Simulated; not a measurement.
Results of a calculation; reference values are marked as such.
The berkelium ion Bk3+, 94 electrons, occupied as [Hg] 5f8.5 6p5.5 (fractional occupations, a model configuration).

Level of theory: Dirac Kohn-Sham, LDA (Slater exchange, VWN5 correlation), spin-unpolarised, spherical densities, finite nucleus; open shells fill j = l - 1/2 first; Fermi nuclear charge, rms radius 5.82 fm (estimated from 0.836 A^(1/3) + 0.57 fm) (a radial shooting solver on a logarithmic mesh with Libxc functionals).

Energy parts (eV):
| part | energy |
|---|---|
| total | -875706.67 |
| kinetic | 1103753.26 |
| electron-nucleus | -2287355.10 |
| Hartree | 321830.04 |
| exchange-correlation | -13934.87 |

Orbitals (lengths in bohr, moments of r in powers of bohr; r(max) is where P^2 peaks):
\begin{tabular}{lrrrrr}
orbital & occ. & eigenvalue (eV) & <r^2> & r(max) & small-component weight \\ \hline
1s1/2 & 2 & -131631.6 & 0.0002252 & 0.007368 & 1.44e-01 \\
2s1/2 & 2 & -25115.32 & 0.003285 & 0.04474 & 3.43e-02 \\
2p1/2 & 2 & -24303.45 & 0.002231 & 0.03138 & 3.46e-02 \\
2p3/2 & 4 & -19312.53 & 0.003389 & 0.04099 & 2.86e-02 \\
3s1/2 & 2 & -6465.733 & 0.02130 & 0.1267 & 1.19e-02 \\
3p1/2 & 2 & -6086.650 & 0.01899 & 0.1167 & 1.19e-02 \\
3p3/2 & 4 & -4920.927 & 0.02504 & 0.1357 & 1.01e-02 \\
3d3/2 & 4 & -4316.545 & 0.01865 & 0.1038 & 9.98e-03 \\
3d5/2 & 6 & -4087.265 & 0.02025 & 0.1088 & 9.55e-03 \\
4s1/2 & 2 & -1715.780 & 0.09767 & 0.2811 & 4.40e-03 \\
4p1/2 & 2 & -1540.582 & 0.09659 & 0.2763 & 4.31e-03 \\
4p3/2 & 4 & -1228.338 & 0.1230 & 0.3125 & 3.62e-03 \\
4d3/2 & 4 & -948.8117 & 0.1206 & 0.2994 & 3.41e-03 \\
4d5/2 & 6 & -892.4714 & 0.1287 & 0.3095 & 3.25e-03 \\
4f5/2 & 6 & -523.8960 & 0.1186 & 0.2596 & 2.91e-03 \\
4f7/2 & 8 & -508.5640 & 0.1225 & 0.2640 & 2.84e-03 \\
5s1/2 & 2 & -410.3658 & 0.4051 & 0.5753 & 1.50e-03 \\
5p1/2 & 2 & -339.1533 & 0.4340 & 0.5882 & 1.40e-03 \\
5p3/2 & 4 & -260.1136 & 0.5537 & 0.6616 & 1.14e-03 \\
5d3/2 & 4 & -155.3686 & 0.6804 & 0.7051 & 9.35e-04 \\
5d5/2 & 6 & -143.6089 & 0.7307 & 0.7286 & 8.79e-04 \\
5f5/2 & 6 & -31.4827 & 1.641 & 0.8878 & 4.48e-04 \\
5f7/2 & 2.5 & -29.9416 & 1.743 & 0.9060 & 4.27e-04 \\
6s1/2 & 2 & -81.2972 & 1.950 & 1.211 & 3.65e-04 \\
6p1/2 & 2 & -60.0803 & 2.404 & 1.312 & 2.96e-04 \\
6p3/2 & 3.5 & -47.1917 & 3.244 & 1.515 & 2.18e-04 \\
\end{tabular}

The highest occupied level is 5f7/2 at -29.942 eV. The electron density at the nucleus is 9.41e+06 e/bohr^3.

Run time: the run behind this took 0.26 s on one thread (processor not recorded).
